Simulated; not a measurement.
All-electron atom: Ru26+ in [Ne] 3s1 3p6 4s1 (not the ground configuration).

Calculated with a radial shooting solver on a logarithmic mesh with Libxc functionals: scalar-relativistic Kohn-Sham, r2SCAN, spin-unpolarised, spherical densities, finite nucleus; meta-GGA in the generalised Kohn-Sham scheme; Fermi nuclear charge, rms radius 4.4809 fm.

Energy parts (eV):
part                       energy
total                 -110409.082
kinetic                114604.500
electron-nucleus      -243326.407
Hartree                 20831.430
exchange-correlation    -2518.606

Orbitals (lengths in bohr, moments of r in powers of bohr; <r^-3> diverges for s and p1/2):
orbital  occ.  eigenvalue (eV)  <1/r>     <r^2>  <r^-3>
1s          2        -23212.88  45.86  0.001511       -
2s          2        -4376.369  10.49   0.02444       -
2p          6        -4051.861  10.14   0.01919    3050
3s          1        -1559.781  4.074    0.1488       -
3p          6        -1453.240  3.931    0.1437   693.6
3d          0        -1308.579  3.755    0.1158   102.2
4s          1        -772.4835  2.053    0.5596       -
4p          0        -729.7863  1.995    0.5681   239.3
4f          0        -626.1786  1.838    0.4279   9.889
5s          0        -444.3199  1.320     1.450       -

The highest occupied level is 4s at -772.48 eV. The configuration is held as typed, so some empty levels lie below it. The density falls to 0.001 e/bohr^3 at r = 1.41 bohr. The electron density at the nucleus is 1.12e+05 e/bohr^3 (large components only). Summed over all electrons, <r^2> = 1.738 bohr^2, which gives a Langevin (diamagnetic) susceptibility term of -1.38 x 10^-6 cm^3/mol.

Run time: the run behind this took 0.07 s of wall time on one thread (processor not recorded).
